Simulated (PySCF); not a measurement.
# A survey of ²⁹Si NMR shifts

Computed data (PySCF 2.14): PBE0/pcSseg-1 with gauge-including orbitals, structure optimised with GFN2-xTB. No solvent, no relativistic terms, one conformer, rapidly exchanging positions averaged.

Shieldings were converted by a linear fit to measured shifts: ²⁹Si: δ = 279.94 − 0.822σ (rms 8.9 ppm, 72 shifts, 25.8 ppm with the 6 outliers that the fit left out vs TMS, solution or neat liquid). A few per cent of atoms miss by over 2 rms, more outside the fitted compound classes.

Task: Give the ²⁹Si shifts of `N#C/C([SiH3])=C/[SiH3]`, `C=CO/C([SiH3])=C(/[SiH3])C=O`, `CCC1=C[SiH2]C=COC1`, `CC(=O)[SiH2]O[SiH2]O[SiH3]`, `C=C[C@@H]1C[C@H](C=O)C[SiH2]1`, `C#C[C@](C)([SiH2]C)C(C)=O`, `CCC1=C[Si@H](C)C=CO1`, `CSC[Si@@]1(N)CCN1C`.

Result: 
```csv
compound,environment,δ (ppm)
[N:1]#[C:2]/[C:3]([SiH3:4])=[CH:5]/[SiH3:6],"Si4: silicon bonded to C, 3 H",-68.1
[N:1]#[C:2]/[C:3]([SiH3:4])=[CH:5]/[SiH3:6],"Si6: silicon bonded to C, 3 H",-75.7
[CH2:1]=[CH:2][O:3]/[C:4]([SiH3:5])=[C:6](/[SiH3:7])[CH:8]=[O:9],"Si5: silicon bonded to C, 3 H",-65.3
[CH2:1]=[CH:2][O:3]/[C:4]([SiH3:5])=[C:6](/[SiH3:7])[CH:8]=[O:9],"Si7: silicon bonded to C, 3 H",-73.8
CCC1=C[SiH2]C=COC1,"silicon bonded to 2 C, 2 H, in a 7-membered ring",-62.2
[CH3:1][C:2](=[O:3])[SiH2:4][O:5][SiH2:6][O:7][SiH3:8],"Si6: silicon bonded to 2 O, 2 H",-43.0
[CH3:1][C:2](=[O:3])[SiH2:4][O:5][SiH2:6][O:7][SiH3:8],"Si8: silicon bonded to O, 3 H",-43.1
[CH3:1][C:2](=[O:3])[SiH2:4][O:5][SiH2:6][O:7][SiH3:8],"Si4: silicon bonded to C, O, 2 H",-51.5
C=C[C@@H]1C[C@H](C=O)C[SiH2]1,"silicon bonded to 2 C, 2 H, in a 5-membered ring",-23.6
C#C[C@](C)([SiH2]C)C(C)=O,"silicon bonded to 2 C, 2 H",-23.8
CCC1=C[Si@H](C)C=CO1,"silicon bonded to 3 C, H, in a 6-membered ring",-54.4
CSC[Si@@]1(N)CCN1C,"silicon bonded to 2 C, 2 N, in a 4-membered ring",-20.2
```

Timing: 8 timed runs behind this (PBE0/pcSseg-1 NMR shielding; inputs of 13 to 23 atoms) took 12 s to 1.9 min of wall time each (median 66 s), on one thread of various Arm Neoverse and Intel Xeon processors. The hosts were shared with other jobs.
